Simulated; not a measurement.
Program: an electronic-structure code.

Input:

```yaml
crystal:
  periodic: [false, false, false]
  atoms:
    - { symbol: Ge, position_ang: [0.207154, -0.046084, 0.129354] }
    - { symbol: H, position_ang: [0.097713, 0.046322, 1.680493] }
    - { symbol: H, position_ang: [1.675401, 0.09444, -0.32948] }
    - { symbol: O, position_ang: [-0.623111, 1.349315, -0.658848] }
    - { symbol: H, position_ang: [-1.575332, 1.345545, -0.450525] }
    - { symbol: H, position_ang: [-0.401124, -1.396438, -0.353294] }
basis:
  gaussian: { orbitals: def2-SVP }
hamiltonian:
  xc: pbe
neb:
  order_check: false
  images: 7
  f_tol: 0.03
  max_iterations: 8
  final_atoms:
    - { symbol: Ge, position: [0.1200811, -0.11582257, -1.06501842] }
    - { symbol: H, position: [1.04738871, -0.21544363, 1.4478809] }
    - { symbol: H, position: [1.6034346, 0.14055221, 1.03988686] }
    - { symbol: O, position: [-0.91704821, 1.37058322, -0.96619206] }
    - { symbol: H, position: [-1.69030478, 1.25619432, -0.38195658] }
    - { symbol: H, position: [-0.78285041, -1.04296356, -0.0569007] }
  initial_path: idpp
```

Command:

```bash
$ dft run input.yaml --threads 1 --pin off --max-ram 2048MiB --backend cpu --events-out ev --progress --plain --runs-dir out
```

Question: Does this input run?

Answer: The program refused the input.

```
Error: 6 input errors — fix all and re-run
  1. invalid value for `neb.final_atoms`: atom 0 takes position alone, and under basis.gaussian position_ang alone
  2. invalid value for `neb.final_atoms`: atom 1 takes position alone, and under basis.gaussian position_ang alone
  3. invalid value for `neb.final_atoms`: atom 2 takes position alone, and under basis.gaussian position_ang alone
  4. invalid value for `neb.final_atoms`: atom 3 takes position alone, and under basis.gaussian position_ang alone
  5. invalid value for `neb.final_atoms`: atom 4 takes position alone, and under basis.gaussian position_ang alone
  6. invalid value for `neb.final_atoms`: atom 5 takes position alone, and under basis.gaussian position_ang alone
```

The PBE/def2-SVP path search behind this (6 atoms in its input) lasted 0.03 s of wall time on one thread of Arm Neoverse V1. The host was shared, and the program was a development build.
